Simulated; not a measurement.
Someone proposes this structure and relaxes it. SiH5, start shape: square pyramidal; pre-relaxed with frozen-core CCSD(T)/6-31G. The geometry shown is the pre-relaxed one.

```xyz
6

Si     0.0000     0.0000     0.0655
H      0.0000     0.0000     1.5770
H      1.5252     0.0000    -0.4106
H      0.0000     1.5252    -0.4106
H     -1.5252     0.0000    -0.4106
H      0.0000    -1.5252    -0.4106
```
Charge 0, spin multiplicity 2.

### Question
Describe the outcome of relaxing it with frozen-core full CI/6-31G, unrestricted as run.

### Answer
After 2 energy evaluations the energy has fallen by 0.00 kcal/mol and the intended bonds are there, in a shape that is square pyramidal. The end point (C4v): saddle of order 3, 474i, 216i, 216i cm⁻¹. The lowest imaginary mode moves mainly H4, H3, H6, H5. The symmetry of the start probably held the run here.
Displaced along the imaginary mode, the structure relaxes by a further 2.53 kcal/mol and now the bonds are those of the previous point, in a shape that is trigonal bipyramidal (now against before: H–Si 1.53/1.68 against 1.51/1.60 Å; sorted bond angles differing by up to 35°). The end point (D3h): first-order saddle, 838i cm⁻¹. The lowest imaginary mode moves mainly H2, H3, H5, H4, H6.

Final distances Si1–H2 1.527 Å, Si1–H3 1.528 Å, Si1–H4 1.678 Å, Si1–H5 1.528 Å, Si1–H6 1.678 Å; angles at Si1 90, 90, 90, 90, 90, 90, 120, 120, 120, 180°.

Full CI is exact only within this basis and frozen core, and gives the lowest state of the symmetry of its starting determinant. Bonds are judged by distance (1.2 times the sum of covalent radii, 1.32 for bridging hydrogen, 1.5 where pieces are held stiffly; atoms across a flat four-ring of two O, N, S or halogen bridges, and doubly bridged s-block atoms, are not joined).
